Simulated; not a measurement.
Reactions of CHBrClF (`FC(Cl)Br`).

Gas-phase electronic energies from the program, PBE0-D4/def2-TZVP geometries. CCSD(T)/CBS is the MP2 limit (def2-TZVPP, def2-QZVPP) plus CCSD(T) − MP2 in def2-TZVPP, frozen cores. This one scheme is used for every species, atoms too. Functionals use def2-TZVPP. No spin–orbit coupling; open shells (•) take unrestricted orbitals. Spin–orbit coupling would lower the free atoms: a little for C, Cl, F; clearly for Br. For Br outer-core shells are correlated without core-valence functions, so the limit isn't a true one: a few kJ/mol of doubt a bond, and 10 to 20 or more in all where bonds break to atoms. Scalar relativity is left out up to krypton. Each species was taken in one conformer, which may not be the lowest.

| reaction | CCSD/CBS(def2) (kJ/mol) | MP2/CBS(def2) (kJ/mol) | B97M-V (kJ/mol) |
| --- | --- | --- | --- |
| `FC(Cl)Br` → `F[CH]Br`• + Cl• | 336 | 379 | 346 |
| `FC(Cl)Br` → `ClBr` + `[CH]F` | 402 | 447 | 412 |
| `FC(Cl)Br` → `Cl[CH]Br`• + F• | 451 | 501 | 453 |
| `FC(Cl)Br` + HBr → `ClC(Br)Br` + H–F | -8 | -27 | 14 |
| `FC(Cl)Br` + `BO` → `BOC(F)Cl` + HBr | -16 | -6 | -18 |
| `FC(Cl)Br` + `ClCBr` → `Cl[C@H](Br)[C@H](Cl)Br` + H–F | -50 | -75 | -26 |
| `FC(Cl)Br` + `C#N` → `N#CC(F)Br` + HCl | -23 | -21 | -28 |
| `FC(Cl)Br` + HCl → `FC(Cl)Cl` + HBr | 1 | 4 | 0 |
| `FC(Cl)Br` + HBr → `FC(Br)Br` + HCl | -2 | -4 | 0 |
| `FC(Cl)Br` → Br• + C• + Cl• + F• + H• | 1493 | 1610 | 1535 |

Q: Give the CCSD(T)/CBS values in the same order. (Estimate.)

A: The calculation gave: 351, 408, 465, -12, -13, -55, -21, 2, -2, 1537 kJ/mol.

Largest T1 diagnostic: 0.018, for `[CH]F`.

Wall times of runs on species here (2 to 8 atoms): PBE0-D4/def2-TZVPP single point (17 runs), 0.15 to 10 s each on 2 to 4 threads; PBE0-D4/def2-TZVP vibrational analysis (17 runs), 1.2 s to 2.7 min each on 2 to 4 threads, plus one NVIDIA H100 GPU for one of the runs. They ran on various AMD EPYC and Arm Neoverse processors (where recorded). Some hosts and some GPUs were shared, and the program was a development build.
